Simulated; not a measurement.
The numbers below are computed, except where a source is named.
Neutral neptunium, 93 electrons, occupied as [Rn] 5f4 6d1 7s2 (the NIST ground configuration).

Code: a radial shooting solver on a logarithmic mesh with Libxc functionals. Model: scalar-relativistic Kohn-Sham, LDA (Slater exchange, Perdew-Wang correlation), spin-unpolarised, spherical densities, finite nucleus; Fermi nuclear charge, rms radius 5.7436 fm.

Energy parts (hartree):
| part | energy |
|---|---|
| total | -28734.1038 |
| kinetic | 33887.8745 |
| electron-nucleus | -72836.1015 |
| Hartree | 10680.9621 |
| exchange-correlation | -466.8390 |

Orbitals (lengths in bohr, moments of r in powers of bohr):
orbital  occ.  eigenvalue (hartree)      <r>
1s          2             -4370.865  0.01345
2s          2             -820.8267  0.05644
2p          6             -680.1853  0.05270
3s          2             -208.0271   0.1456
3p          6             -169.0700   0.1500
3d         10             -135.6518   0.1365
4s          2             -53.35607   0.3150
4p          6             -40.62545   0.3397
4d         10             -27.96007   0.3522
4f         14             -14.59685   0.3474
5s          2             -11.96324   0.6526
5p          6              -7.98747   0.7352
5d         10              -3.84779   0.8616
6s          2              -1.84039    1.435
6p          6              -0.88724    1.781
7s          2              -0.16412    3.969
5f          4              -0.16278    1.411
6d          1              -0.08903    3.227

The highest occupied level is 6d at -2.423 eV. Summed over all electrons, <r^2> = 102.2 bohr^2, which gives a Langevin (diamagnetic) susceptibility term of -80.9 x 10^-6 cm^3/mol. The density falls to 0.001 e/bohr^3 at r = 5.31 bohr.

Time and hardware: the calculation behind this took 1.1 s of wall time on one thread (processor not recorded).
